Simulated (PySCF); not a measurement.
# Mt⁸⁹⁺: ionisation energy

Mt⁸⁹⁺ [Ar] 3d2 [3d3/2^2, M_J = 2] → Mt⁹⁰⁺ [Ar] 3d1 [3d3/2^1, M_J = 3/2], as a difference of total energies. Computed with PySCF 2.14 in an uncontracted even-tempered set (14 s from 41 bohr⁻², ratio 2.8; 13 p from 53 bohr⁻², ratio 2.8; 8 d from 53 bohr⁻², ratio 2.8; 3 f from 160 bohr⁻², ratio 3), with the two-component X2C-1e Hamiltonian. Correlated levels: [Ne] frozen; the 58 highest virtual spinors dropped. "Screened" scales the spin-orbit matrix elements by Boettger's factors to mimic the two-electron term; Breit and QED terms are absent.

```tsv
method	ionisation energy (eV)
GHF (spin-free)	13416.0
GMP2 (spin-free)	13415.7
GHF (screened spin-orbit)	13682.5
GMP2 (screened spin-orbit)	13682.6
```

Breit and QED terms and the two-electron picture change are absent.

The spin-free rows relax to the high-spin LS determinant and lack the spin-orbit shift.

The labels give the starting determinants; with spin-orbit coupling the two ends relaxed to ⟨J²⟩ = 6.00, ⟨L²⟩ = 10.29, ⟨S²⟩ = 1.83 and ⟨J²⟩ = 3.75, ⟨L²⟩ = 6.38, ⟨S²⟩ = 1.13.

For comparison: 13700 ± 300 eV (theoretical estimate listed by NIST; NIST Atomic Spectra Database, ionization energies).
